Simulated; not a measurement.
# Nudged elastic band run: GeH$_{2}$OS

input.yaml

```yaml
crystal:
  periodic: [false, false, false]
  atoms:
    - { symbol: O, position_ang: [-1.359343, -1.01068, 0.404261] }
    - { symbol: Ge, position_ang: [-0.914876, 0.629737, -0.163857] }
    - { symbol: S, position_ang: [1.361438, 0.345442, -0.206728] }
    - { symbol: H, position_ang: [-0.643101, -1.640938, 0.569956] }
    - { symbol: H, position_ang: [1.605883, 1.602839, -0.645032] }
basis:
  gaussian: { orbitals: def2-SVP }
hamiltonian:
  xc: b3lyp
neb:
  order_check: false
  images: 9
  f_tol: 0.03
  max_iterations: 54
  final_atoms:
    - { symbol: O, position_ang: [-2.21262788, -0.24756419, 0.20395235] }
    - { symbol: Ge, position_ang: [-0.57689171, -0.32533246, 0.12853161] }
    - { symbol: S, position_ang: [0.69505489, 1.36923943, -0.52264411] }
    - { symbol: H, position_ang: [0.2986568, -1.54747889, 0.48756925] }
    - { symbol: H, position_ang: [1.8458089, 0.67753611, -0.3388091] }
  initial_path:
    images:
      - { positions_ang: [[-1.359343, -1.01068, 0.404261], [-0.914876, 0.629737, -0.163857], [1.361438, 0.345442, -0.206728], [-0.643101, -1.640938, 0.569956], [1.605883, 1.602839, -0.645032]] }
      - { positions_ang: [[-1.36274364, -1.06139889, 0.24286017], [-0.83401929, 0.53912178, -0.07787039], [1.33570838, 0.38777066, -0.36788857], [-0.70648538, -1.55187462, 0.72744223], [1.61754093, 1.61278107, -0.56594344]] }
      - { positions_ang: [[-1.36614427, -1.11211777, 0.08145934], [-0.75316258, 0.44850656, 0.00811622], [1.30997876, 0.43009931, -0.52904913], [-0.76986976, -1.46281124, 0.88492845], [1.62919886, 1.62272314, -0.48685488]] }
      - { positions_ang: [[-1.36954491, -1.16283666, -0.07994149], [-0.67230587, 0.35789134, 0.09410283], [1.28424914, 0.47242797, -0.6902097], [-0.83325414, -1.37374786, 1.04241468], [1.64085679, 1.63266522, -0.40776632]] }
      - { positions_ang: [[-1.37294555, -1.21355554, -0.24134232], [-0.59144916, 0.26727612, 0.18008944], [1.25851952, 0.51475662, -0.85137027], [-0.89663853, -1.28468448, 1.19990091], [1.65251471, 1.64260729, -0.32867776]] }
      - { positions_ang: [[-1.37634618, -1.26427443, -0.40274315], [-0.51059246, 0.17666089, 0.26607605], [1.2327899, 0.55708528, -1.01253083], [-0.96002291, -1.1956211, 1.35738713], [1.66417264, 1.65254936, -0.2495892]] }
      - { positions_ang: [[-1.54360252, -1.06093238, -0.28140405], [-0.52385231, 0.07626222, 0.23856717], [1.1252429, 0.71951611, -0.91455349], [-0.70828697, -1.26599266, 1.18342356], [1.7004999, 1.45754671, -0.26743318]] }
      - { positions_ang: [[-1.71085886, -0.85759033, -0.16006495], [-0.53711216, -0.02413645, 0.21105828], [1.0176959, 0.88194694, -0.81657614], [-0.45655102, -1.33636422, 1.00945998], [1.73682715, 1.26254406, -0.28527716]] }
      - { positions_ang: [[-1.8781152, -0.65424828, -0.03872585], [-0.55037201, -0.12453512, 0.18354939], [0.91014889, 1.04437777, -0.7185988], [-0.20481508, -1.40673578, 0.8354964], [1.7731544, 1.06754141, -0.30312114]] }
      - { positions_ang: [[-2.04537154, -0.45090623, 0.08261325], [-0.56363186, -0.22493379, 0.1560405], [0.80260189, 1.2068086, -0.62062146], [0.04692086, -1.47710734, 0.66153282], [1.80948165, 0.87253876, -0.32096512]] }
      - { positions_ang: [[-2.21262788, -0.24756419, 0.20395235], [-0.57689171, -0.32533246, 0.12853161], [0.69505489, 1.36923943, -0.52264411], [0.2986568, -1.54747889, 0.48756925], [1.8458089, 0.67753611, -0.3388091]] }
```

Launched with:

```bash
$ dft run input.yaml --threads 1 --pin off --max-ram 2048MiB --backend cpu --events-out ev --progress --plain --runs-dir out
```

Output, in part (warnings, iteration lines, the closing report on the highest movable image, with atoms numbered from 0):

```
NEB end point (image 0): max|allowed force component| = 1.590e-2 eV/Å (the criterion of neb.relax_end_points is 1.000e-2)
NEB end point (image 10): max|allowed force component| = 1.789e-2 eV/Å (the criterion of neb.relax_end_points is 1.000e-2)
NEB iter   1: max|band force component| = 2.783e1 eV/Å  barrier→ = 9.1027 eV  barrier← = 7.3830 eV  Δτ_max = 0.2000 Å  (311 SCF iters)
NEB iter   2: max|band force component| = 7.322e0 eV/Å  barrier→ = 3.8716 eV  barrier← = 2.1520 eV  Δτ_max = 0.1983 Å  (297 SCF iters)
NEB iter   3: max|band force component| = 1.093e1 eV/Å  barrier→ = 3.6597 eV  barrier← = 1.9401 eV  Δτ_max = 0.0993 Å  (283 SCF iters)
NEB iter   4: max|band force component| = 1.669e0 eV/Å  barrier→ = 3.6178 eV  barrier← = 1.8981 eV  Δτ_max = 0.2000 Å  (268 SCF iters)
NEB iter   5: max|band force component| = 2.325e0 eV/Å  barrier→ = 3.4407 eV  barrier← = 1.7210 eV  Δτ_max = 0.0996 Å  (288 SCF iters)
NEB iter   6: max|band force component| = 8.954e-1 eV/Å  barrier→ = 3.4019 eV  barrier← = 1.6822 eV  Δτ_max = 0.1930 Å  (271 SCF iters)
NEB iter   7: max|band force component| = 9.225e-1 eV/Å  barrier→ = 3.5839 eV  barrier← = 1.8642 eV  Δτ_max = 0.0998 Å  (276 SCF iters)
NEB iter   8: max|band force component| = 8.597e-1 eV/Å  barrier→ = 3.6269 eV  barrier← = 1.9072 eV  Δτ_max = 0.0981 Å  (264 SCF iters)
NEB iter   9: max|band force component| = 1.831e0 eV/Å  barrier→ = 3.5816 eV  barrier← = 1.8620 eV  Δτ_max = 0.0499 Å  (259 SCF iters)
NEB iter  10: max|band force component| = 7.404e-1 eV/Å  barrier→ = 3.5249 eV  barrier← = 1.8053 eV  CI = image 7  Δτ_max = 0.0993 Å  (256 SCF iters)
NEB iter  11: max|band force component| = 3.439e-1 eV/Å  barrier→ = 3.6011 eV  barrier← = 1.8814 eV  CI = image 7  Δτ_max = 0.0412 Å  (263 SCF iters)
NEB iter  12: max|band force component| = 1.198e-1 eV/Å  barrier→ = 3.6026 eV  barrier← = 1.8829 eV  CI = image 7  Δτ_max = 0.0150 Å  (256 SCF iters)
NEB iter  13: max|band force component| = 5.642e-2 eV/Å  barrier→ = 3.6022 eV  barrier← = 1.8826 eV  CI = image 7  Δτ_max = 0.0152 Å  (241 SCF iters)
NEB iter  14: max|band force component| = 3.603e-2 eV/Å  barrier→ = 3.6019 eV  barrier← = 1.8822 eV  CI = image 7  Δτ_max = 0.0144 Å  (232 SCF iters)
NEB iter  15: max|band force component| = 4.275e-2 eV/Å  barrier→ = 3.6015 eV  barrier← = 1.8818 eV  CI = image 7  Δτ_max = 0.0072 Å  (233 SCF iters)
NEB iter  16: max|band force component| = 4.200e-2 eV/Å  barrier→ = 3.6012 eV  barrier← = 1.8816 eV  CI = image 7  Δτ_max = 0.0144 Å  (216 SCF iters)
NEB iter  17: max|band force component| = 4.951e-2 eV/Å  barrier→ = 3.6009 eV  barrier← = 1.8813 eV  CI = image 7  Δτ_max = 0.0155 Å  (227 SCF iters)
NEB iter  18: max|band force component| = 2.109e-2 eV/Å  barrier→ = 3.6008 eV  barrier← = 1.8811 eV  CI = image 7  Δτ_max = 0.0000 Å  (488 SCF iters)
Total energy: -69420.49784266 eV, -2551.1562408143 hartree
Atom 0 at    -1.734591    -0.892711    -0.170794 Å, force    -0.009118    -0.005670     0.000257 eV/Å
Atom 1 at    -0.320028    -0.106790     0.363719 Å, force     0.003765     0.010587    -0.002732 eV/Å
Atom 2 at     0.947533     1.039229    -1.128016 Å, force     0.004454    -0.002469     0.008139 eV/Å
Atom 3 at    -0.722736    -1.460300     1.087672 Å, force     0.000427    -0.004951    -0.000299 eV/Å
Atom 4 at     1.879822     1.346973    -0.193980 Å, force     0.000472     0.002503    -0.005365 eV/Å
Dipole moment:     0.570967     0.212859     0.396303 e Å
```

It converged. The profile has 2 maxima (images 2, 7) with wells between them (image 4): this band takes more than one step, which may be the mechanism or a detour left from its start path. Neighbouring images differ by up to 1.6 eV, so the band resolves the path poorly. A vibrational analysis at the climbing image gives one clearly imaginary mode, 1309i cm⁻¹: a first-order saddle point. The orbitals stay closed-shell, which can raise the energy where a bond breaks towards radicals; this wasn't checked here.

Final band (atoms are numbered from 1 in the order of the input):

```json
{"image": "0", "path coordinate (Å)": "0.00", "energy (kcal/mol)": "0.0", "O1–H4 (Å)": "0.97", "Ge2–H4 (Å)": "2.40"}
{"image": "1", "path coordinate (Å)": "0.43", "energy (kcal/mol)": "2.5", "O1–H4 (Å)": "0.97", "Ge2–H4 (Å)": "2.49"}
{"image": "2", "path coordinate (Å)": "0.87", "energy (kcal/mol)": "6.5", "O1–H4 (Å)": "0.97", "Ge2–H4 (Å)": "2.45"}
{"image": "3", "path coordinate (Å)": "1.30", "energy (kcal/mol)": "3.2", "O1–H4 (Å)": "0.96", "Ge2–H4 (Å)": "2.39"}
{"image": "4", "path coordinate (Å)": "1.74", "energy (kcal/mol)": "2.1", "O1–H4 (Å)": "0.97", "Ge2–H4 (Å)": "2.27"}
{"image": "5", "path coordinate (Å)": "2.17", "energy (kcal/mol)": "10.6", "O1–H4 (Å)": "0.98", "Ge2–H4 (Å)": "2.06"}
{"image": "6", "path coordinate (Å)": "2.61", "energy (kcal/mol)": "46.0", "O1–H4 (Å)": "1.19", "Ge2–H4 (Å)": "1.73"}
{"image": "7", "path coordinate (Å)": "3.04", "energy (kcal/mol)": "83.0", "O1–H4 (Å)": "1.71", "Ge2–H4 (Å)": "1.59"}
{"image": "8", "path coordinate (Å)": "3.54", "energy (kcal/mol)": "61.5", "O1–H4 (Å)": "2.26", "Ge2–H4 (Å)": "1.53"}
{"image": "9", "path coordinate (Å)": "4.03", "energy (kcal/mol)": "43.3", "O1–H4 (Å)": "2.69", "Ge2–H4 (Å)": "1.54"}
{"image": "10", "path coordinate (Å)": "4.53", "energy (kcal/mol)": "39.7", "O1–H4 (Å)": "2.84", "Ge2–H4 (Å)": "1.55"}
```

Run time: 5.6 min on 1 thread of Arm Neoverse V2, with other jobs on the host, peak memory 0.14 GiB.
